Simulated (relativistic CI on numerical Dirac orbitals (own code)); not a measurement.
Input to a radial Dirac CI calculation:

```
atom Mc  Z=115  charge=113  electrons=2
nucleus A=290  rms_radius_fm=6.1036
hamiltonian dirac-coulomb  breit=on  qed=on  c_scale=1
orbitals kli  potential=per-configuration
slater_scale 0.85
correlation none
mixing on
configurations
  1s2
  1s 2p
  1p 2p
  1s 1p
end
```

Problem. How did the run end?

Solution. The self-consistent field of one configuration failed: SCF of 1p 2p ended with code -1.
